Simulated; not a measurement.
Results of a calculation; reference values are marked as such.
Species: neutral copernicium. Configuration: [Rn] 5f14 6d10 7s2 (a chosen configuration; the ground configuration is not known).

Code: a radial shooting solver on a logarithmic mesh with Libxc functionals. Model: scalar-relativistic Kohn-Sham, PBEsol, spin-polarised, spherical densities, point nucleus; hard spherical wall at 4 bohr.

Energy parts (hartree):
total: -47059.1700
kinetic: 63549.9393
electron-nucleus: -126684.4988
Hartree: 16750.3732
exchange-correlation: -674.9837

Orbitals (lengths in bohr, moments of r in powers of bohr; r(max) is where P^2 peaks):
orbital  occ.  eigenvalue (hartree)    r(max)
1s          2             -7119.483  0.005189
2s          2             -1449.708   0.03402
2p          6             -1079.317   0.03186
3s          2             -387.8275   0.09877
3p          6             -289.2736    0.1080
3d         10             -231.3892   0.08952
4s          2             -110.3780    0.2192
4p          6             -78.59592    0.2468
4d         10             -56.58046    0.2497
4f         14             -36.13129    0.2103
5s          2             -28.33217    0.4371
5p          6             -17.78356    0.5034
5d         10              -9.77708    0.5539
6s          2              -4.86304    0.8673
5f         14              -2.46286    0.6131
6p          6              -2.06342     1.062
7s          2              -0.16411     2.027
6d         10              -0.12996     1.402
7p          0               0.39752     2.530
6f          0               0.98001     2.526
7d          0               1.13441     2.914

The highest occupied level is 6d at -3.536 eV. Summed over all electrons, <r^2> = 70.10 bohr^2, which gives a Langevin (diamagnetic) susceptibility term of -55.5 x 10^-6 cm^3/mol. The pressure on the wall is 91.1 GPa.

The calculation behind this took 0.42 s of wall time on one thread (processor not recorded).
